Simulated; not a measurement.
Program: an electronic-structure code. Geometries: PBE0-D4/def2-TZVP. ΔE: electronic, gas phase. CCSD(T)/CBS adds triple-zeta CCSD(T) − MP2 to the extrapolated MP2 energy (def2 sets, frozen cores). Functionals use def2-TZVPP. B3LYP here is the variant with VWN-RPA as its local correlation; programs differ in this. def2 core potentials past Kr. For In outer-core shells are correlated without core-valence functions, which leaves a few kJ/mol of doubt a bond. Each species was taken in one conformer, which may not be the lowest.

`[CH3][In]([CH3])[OH]` + `N=C(N)[SiH2]Cl` → `[CH3][In]([OH])[Cl]` + `C[SiH2]C(=N)N`  (redistribution)

`[CH3][In]([CH3])[OH]`:

Z-matrix (Å, degrees):
```
C
In 1 2.148
H 1 1.090 2 110.1
H 1 1.090 2 111.1 3 -121.2
H 1 1.092 2 109.5 3 119.3
C 2 2.138 1 136.7 3 155.7
O 2 2.007 1 114.2 3 -24.8
H 6 1.091 2 110.8 1 -55.7
H 6 1.090 2 108.7 1 -176.0
H 6 1.091 2 110.5 1 64.2
H 7 0.959 2 114.0 1 0.0
```

`N=C(N)[SiH2]Cl`:

```xyz
10

N     0.936    0.433    1.364
C     0.164   -0.102    0.499
N    -0.569   -1.237    0.591
Si    0.138    0.959   -1.057
Cl   -1.094    0.067   -2.466
H     0.997   -0.088    2.241
H    -1.112   -1.555   -0.192
H    -0.534   -1.816    1.413
H     1.493    1.045   -1.637
H    -0.419    2.294   -0.756
```

`[CH3][In]([OH])[Cl]`:

Z-matrix (Å, degrees):
```
C
In 1 2.131
H 1 1.090 2 109.7
H 1 1.088 2 109.0 3 120.5
H 1 1.090 2 109.3 3 -119.6
O 2 1.978 1 129.7 3 52.8
Cl 2 2.327 1 122.2 3 -127.3
H 6 0.960 2 113.3 1 -0.0
```

`C[SiH2]C(=N)N`:

Cartesian coordinates in Å:
```
C -1.448 0.866 1.236
Si -0.199 0.980 -0.135
C 0.737 -0.667 -0.292
N 0.916 -1.294 0.807
N 1.214 -1.024 -1.523
H -1.912 1.835 1.433
H -2.231 0.147 0.987
H -0.946 0.518 2.141
H 0.801 2.053 0.113
H -0.840 1.272 -1.454
H 1.455 -2.156 0.681
H 0.825 -0.596 -2.344
H 1.626 -1.936 -1.649
```

```csv
level,ΔE (kcal/mol)
PBE-D4,-8.9
PBE0-D4,-9.7
B3LYP-D4,-9.7
ωB97M-V,-9.5
B2PLYP,-9.5
CCSD/def2-TZVPP,-9.6
MP2/def2-QZVPP,-7.9
HF/CBS(def2),-13.7
```

**Question.** What does CCSD(T)/CBS give? (Best estimate.)

**Answer.** The program gave: -9.2 kcal/mol. The listed levels differ from it by 0.3, -0.5, -0.5, -0.3, -0.3, -0.4, 1.3, -4.5 kcal/mol.

Largest T1 diagnostic among the species: 0.014.

From PBE to PBE0 (25 % exact exchange), in def2-TZVPP and without D4, ΔE moves by −0.9 kcal/mol. In def2-TZVPP, CCSD(T) changes the Hartree–Fock value by +4.4 kcal/mol (the triples alone add +0.4 kcal/mol) and MP2 changes it by +5.7 kcal/mol.

CCSD(T)/CBS has its own doubt, a few kJ/mol and more with outer-core shells, so smaller differences from it don't rank the levels.

Wall-clock times of runs on species here (8 to 13 atoms): PBE-D4/def2-TZVPP single point (4 runs), 0.85 to 2.8 s each; B97M-V/def2-TZVPP single point (2 runs), 2.5 to 4.8 s each; B3LYP-D4/def2-TZVPP single point (4 runs), 1.4 to 5.5 s each; MP2/def2-QZVPP single point (4 runs), 4.8 to 29 s each; PBE0-D4/def2-TZVP relaxation (4 runs), 6.5 to 44 s each; CCSD(T)/def2-TZVPP single point (4 runs), 30 s to 3.7 min each. They ran on 4 threads of AMD EPYC 9R45 or Arm Neoverse V1 (where recorded). Some hosts were shared, so the times are rough. The program was a development build.
